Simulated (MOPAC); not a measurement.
MOPAC input (AM1):

```
AM1 FORCE THERMO(298,298) PRECISE LET GEO-OK AUX(PRECISION=9) THREADS=1
ClRb

Rb    0.00000000 1    0.00000000 1   -0.86184797 1
Cl    0.00000000 1    0.00000000 1    1.92348639 1
```

Output:

```
 *******************************************************************************
 **                                                                           **
 **                              MOPAC v23.2.5                                **
 **                                                                           **
 *******************************************************************************
 ** MOPAC's Digital Object Identifier: https://doi.org/10.5281/zenodo.6511958 **
 **                                                                           **
 ** Please cite the open-source release paper for use of this MOPAC version:  **
 ** J. E. Moussa and J. J. P. Stewart (2026)                                  **
 ** MOPAC: An open-source semiempirical molecular orbital program             **
 ** J. Open Source Softw., 11(119), 8025, https://doi.org/10.21105/joss.08025 **
 *******************************************************************************

                              AM1 CALCULATION RESULTS

 *******************************************************************************
 *  AM1        - The AM1 Hamiltonian to be used
 *  GEO-OK     - OVERRIDE INTERATOMIC DISTANCE AND OTHER SAFETY CHECKS
 *  LET        - OVERRIDE SOME SAFETY CHECKS
 *  PRECISE    - TIGHTER CRITERIA TO BE USED
 *  FORCE      - FORCE CALCULATION SPECIFIED
 *  AUX        - OUTPUT AUXILIARY INFORMATION
 *  THERMO     - THERMODYNAMIC QUANTITIES TO BE CALCULATED
 *******************************************************************************
AM1 FORCE THERMO(298,298) PRECISE LET GEO-OK AUX(PRECISION=9) THREADS=1
 ClRb

   ATOM   CHEMICAL          X               Y               Z
  NUMBER   SYMBOL      (ANGSTROMS)     (ANGSTROMS)     (ANGSTROMS)

     1      Rb          0.00000000  *   0.00000000  *  -0.86184797  *
     2      Cl          0.00000000  *   0.00000000  *   1.92348639  *

          CARTESIAN COORDINATES

    NO.       ATOM           X           Y           Z

     1        Rb          0.0000      0.0000     -0.8618
     2        Cl          0.0000      0.0000      1.9235

 Cl: (AM1): M.J.S. DEWAR AND E. G. ZOEBISCH, THEOCHEM, 180, 1 (1988).
 Rb: (AM1): J. J. P. STEWART, J. MOL. MOD., 10, 155-164 (2004)

           Empirical Formula: Rb Cl  =     2 atoms

      MOLECULAR POINT GROUP   :   C*v

      RHF CALCULATION, NO. OF DOUBLY OCCUPIED LEVELS = 4

          HEAT OF FORMATION =     -51.967626 KCALS/MOLE

          CARTESIAN COORDINATE DERIVATIVES

   NUMBER  ATOM         X            Y            Z

     1      Rb     -0.000168     0.000000     0.000000
     2      Cl      0.000168     0.000000     0.000000

 DIPOLE           X         Y         Z       TOTAL
 POINT-CHG.   -10.762     0.000     0.000    10.762
 HYBRID        -0.112    -0.000    -0.000     0.112
 SUM          -10.874    -0.000     0.000    10.874

          GRADIENT NORM =   0.00024

          MOLECULAR WEIGHT =  120.92

          ROTATIONAL CONSTANTS IN CM(-1)

          A =    0.00000000   B =    0.08671362   C =    0.08671362

           PRINCIPAL MOMENTS OF INERTIA IN UNITS OF 10**(-40)*GRAM-CM**2

          A =        0.0000   B =      322.8184   C =      322.8184

          ORIENTATION OF MOLECULE IN FORCE CALCULATION

    NO.       ATOM         X         Y         Z

     1         Rb      -0.8166    0.0000    0.0000
     2         Cl       1.9687    0.0000   -0.0000

    FIRST DERIVATIVES WILL BE USED IN THE CALCULATION OF SECOND DERIVATIVES

    FOR POINT-GROUP C*v  THERE ARE  84 UNIQUE SYMMETRY FUNCTIONS.

(To convert to Hartree/Bohr^2, multiply by (10^(-21) x N x a0^2)/(4.184 x 627.51) =  0.0642)

           FORCE MATRIX IN MILLIDYNES/ANGSTROM

                 Rb  1      Cl  2
 ------------------------------
    Rb    1   0.692796
    Cl    2   0.692851   0.692906

          HEAT OF FORMATION =     -51.967626 KCALS/MOLE

          ZERO POINT ENERGY       0.310 KCAL/MOL

           NORMAL COORDINATE ANALYSIS (Total motion = 1 Angstrom)

   Root No.       1

                 1 Sig

                 216.6

           1   -0.2932
           2    0.0000
           3    0.0000
           4    0.7068
           5    0.0000
           6   -0.0000

           MASS-WEIGHTED COORDINATE ANALYSIS (NORMAL COORDINATES)

   Root No.       1

                 1 Sig

                 216.6

           1   -0.5415
           2    0.0000
           3    0.0000
           4    0.8407
           5    0.0000
           6   -0.0000

          DESCRIPTION OF VIBRATIONS

 VIBRATION          1    1Sig        ATOM PAIR     ENERGY CONTRIBUTION    RADIAL
 FREQUENCY           216.63         Rb1 -- Cl2        +100.0% (100.0%)    100.0%
 TRANSITION DIPOLE   2.4595
 TRAVEL (Ang.)       0.1115
 REDUCED MASS       25.0585
 EFFECTIVE MASS     47.8730
 FORCE CONSTANT      0.6929

      SYMMETRY NUMBER FOR POINT-GROUP C*v =  1

          SYSTEM IS A GROUND STATE

 ClRb

          MOLECULE IS LINEAR

          THERE ARE  1 GENUINE VIBRATIONS IN THIS SYSTEM
          THIS THERMODYNAMICS CALCULATION IS LIMITED TO
          MOLECULES WHICH HAVE NO INTERNAL ROTATIONS

                    CALCULATED THERMODYNAMIC PROPERTIES
                                          *
   TEMP. (K)   PARTITION FUNCTION   H.O.F.    ENTHALPY  HEAT CAPACITY ENTROPY
                                   KCAL/MOL   CAL/MOLE    CAL/K/MOL  CAL/K/MOL

 298.00  VIB.     0.1542D+01                   335.5244     1.8155     1.9862
         ROT.     0.2389D+04                   592.1869     1.9872    17.4446
         INT.     0.3682D+04                   927.7113     3.8027    19.4307
         TRA.     0.1286D+28                  1480.4672     4.9680    40.2820
         TOT.                      -51.968    2408.1784     8.7708    59.7128

   *: NOTE: HEATS OF FORMATION ARE RELATIVE TO THE
            ELEMENTS IN THEIR STANDARD STATE AT 298K
              (=  Standard Enthalpy of Formation).

            Hvib:  Zero-point energy is not included.
                   frequencies of less than zero cm-1 are not included.
            Hrot = (3/2)RT
            Htra = (3/2)RT + pV = (5/2)RT

            Heat capacity is Cp, not Cv

          For more information, see: HTTP://OpenMOPAC.net/Manual/thermochemistry.html

           FORCE CONSTANT IN CARTESIAN COORDINATES (Millidynes/A)

    ATOM   CHEMICAL       X               Y               Z
   NUMBER   SYMBOL  FORCE CONSTANT  FORCE CONSTANT  FORCE CONSTANT

      1      Rb        0.692851        0.000007        0.000007
      2      Cl        0.692851        0.000007        0.000007

 **********************
 *                    *
 * JOB ENDED NORMALLY *
 *                    *
 **********************

 == MOPAC DONE ==
```
